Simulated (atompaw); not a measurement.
Building the PAW (atompaw) potential for curium (Cm) (PBEsol, scalar-relativistic).

* Element: curium
* Generator: atompaw 4.2.0.5
* Type: PAW
* Functional: PBEsol
* Relativity: scalar-relativistic
* Frozen core: [Xe] 4f14 5d10
* Valence charge: 18
* Reference configuration: 5f7 6s2 6p6 6d1 7s2 7p0
* Partial waves: 6s (bound): rc 2.55 bohr; 7s (bound): rc 3.00 bohr; 6p (bound): rc 3.00 bohr; 7p (bound, empty): rc 3.00 bohr; 6d (bound): rc 3.00 bohr; 6d channel at 1.95 Ry: rc 3.00 bohr; 5f (bound): rc 0.45 bohr; 5f channel at 1.25 Ry: rc 0.45 bohr
* Local potential: bessel scheme, radius 2.10 bohr
* Core correction: smooth core density matched at 2.35 bohr
* Augmentation charge: besselshape compensation charge, radius 2.45 bohr; PAW radius 3.00 bohr; waves and projectors: custom polynom vanderbiltortho

All-electron outer shells of the reference configuration (PBEsol, scalar-relativistic, ld1.x):

```json
{"shell": "5p", "level (eV)": "-247.39", "outermost node (bohr)": "0.38", "outermost maximum (bohr)": "0.65"}
{"shell": "5d", "level (eV)": "-120.98", "outermost node (bohr)": "0.40", "outermost maximum (bohr)": "0.73"}
{"shell": "6s", "level (eV)": "-56.11", "outermost node (bohr)": "0.72", "outermost maximum (bohr)": "1.23"}
{"shell": "6p", "level (eV)": "-25.98", "outermost node (bohr)": "0.82", "outermost maximum (bohr)": "1.49"}
{"shell": "5f", "level (eV)": "-6.81", "outermost node (bohr)": "0.40", "outermost maximum (bohr)": "0.91"}
{"shell": "7s", "level (eV)": "-4.56", "outermost node (bohr)": "1.60", "outermost maximum (bohr)": "3.23"}
{"shell": "6d", "level (eV)": "-2.03", "outermost node (bohr)": "0.98", "outermost maximum (bohr)": "2.25"}
{"shell": "7p", "level (eV)": "-1.08", "outermost node (bohr)": "2.06", "outermost maximum (bohr)": "4.76"}
```

Calculated quality:

```
Lowest eigenvalue of the overlap operator                : 0.56 (s channel)
Overlap eigenvalues printed by atompaw (projector basis) : 0.633, 1.79, 2.12, 2.41, 15.1, 19.6, 185, 207
Share of each valence orbital outside the PAW sphere     : 6s 0 %, 7s 71 %, 6p 3 %, 7p 94 %, 6d 46 %, 5f 2 %
```

A Bessel basis up to 400 Ry misses an occupied level by 0.17 Ry, so cutoffs and ghosts were not judged.

Generation and tests took about 11 s on one core of a shared server CPU.
